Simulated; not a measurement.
Fm18+, configuration [Hg] 5f2. Calculated with a radial shooting solver on a logarithmic mesh with Libxc functionals: non-relativistic Kohn-Sham, LDA (Slater exchange, Perdew-Wang correlation), spin-unpolarised, spherical densities, point nucleus; relativity is left out, which matters for an element this heavy.

Unscreened Slater integrals over Kohn-Sham orbitals (hartree). Empty in this configuration: 6p.

F0(6s,6s): 0.76549
F0(6s,5f): 0.87704
G3(6s,5f): 0.14459
F0(6s,5d): 0.90044
G2(6s,5d): 0.10371
F0(6s,5p): 0.91092
G1(6s,5p): 0.083156
F0(6s,6p): 0.74979
G1(6s,6p): 0.52248
F0(5f,5f): 1.1418
F2(5f,5f): 0.59593
F4(5f,5f): 0.40367
F6(5f,5f): 0.30267
F0(5f,5d): 1.2038
F2(5f,5d): 0.62641
F4(5f,5d): 0.42485
G1(5f,5d): 0.77856
G3(5f,5d): 0.49631
G5(5f,5d): 0.36054
F0(5f,5p): 1.2330
F2(5f,5p): 0.63661
G2(5f,5p): 0.59728
G4(5f,5p): 0.41529
F0(5f,6p): 0.85126
F2(5f,6p): 0.35363
G2(5f,6p): 0.13346
G4(5f,6p): 0.11785
F0(5d,5d): 1.2799
F2(5d,5d): 0.68158
F4(5d,5d): 0.46961
F0(5d,5p): 1.3159
F2(5d,5p): 0.70305
G1(5d,5p): 0.89350
G3(5d,5p): 0.57009
F0(5d,6p): 0.87292
F2(5d,6p): 0.32887
G1(5d,6p): 0.086417
G3(5d,6p): 0.090388
F0(5p,5p): 1.3560
F2(5p,5p): 0.73297
F0(5p,6p): 0.88272
F2(5p,6p): 0.31565
G0(5p,6p): 0.058515
G2(5p,6p): 0.082208
F0(6p,6p): 0.73543
F2(6p,6p): 0.40373

Derived for the open shells (J is the average intra-shell exchange parameter used in DFT+U). 5f: F4/F2 = 0.677, F6/F2 = 0.508, J = (286 F2 + 195 F4 + 250 F6)/6435 = 0.05048 hartree.

Time and hardware: the run behind this took 0.14 s of wall time on one thread (processor not recorded).
